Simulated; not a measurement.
Reactions of C$_{3}$H$_{8}$SSi (`C=C(C)S[SiH3]`).

Computed with an electronic-structure code on PBE0-D4/def2-TZVP structures; ΔE is electronic, products minus reactants. CCSD(T)/CBS adds triple-zeta CCSD(T) − MP2 to the extrapolated MP2 energy (def2 sets, frozen cores). This one scheme is used for every species. DFT in def2-TZVPP. B3LYP here is the variant with VWN-RPA as its local correlation; programs differ in this. Each species was taken in one conformer, which may not be the lowest.

```csv
reaction,B3LYP-D4 (kJ/mol),CCSD(T)/CBS(def2) (kJ/mol)
`C=C(C)S[SiH3]` + H–F → `C=C(C)F` + `[SiH3]S`,12,27
`C=C(C)S[SiH3]` + `[NH2][AlH][SiH2]S` → `CS[SiH2][AlH][NH2]` + `C=CS[SiH3]`,24,28
`C=C(C)S[SiH3]` + `O[Si]1(Cl)CO1` → `CO[Si]1(Cl)CO1` + `C=CS[SiH3]`,62,72
`C=C(C)S[SiH3]` + H₂ → `C=CS[SiH3]` + CH₄,-57,-52
`C=C(C)S[SiH3]` + HCl → `C=C(Cl)S[SiH3]` + CH₄,20,27
`C=C(C)S[SiH3]` + HCl → `C=C(C)Cl` + `[SiH3]S`,9,11
```

Largest T1 diagnostic: 0.013, for `[NH2][AlH][SiH2]S`.

Wall times of runs on species here: CCSD(T)/def2-TZVPP single point (14 runs), 0.1 s to 6.2 min each. They ran on 2 to 4 threads of various Arm Neoverse and Intel Xeon processors (where recorded). Some shared hosts; development build.
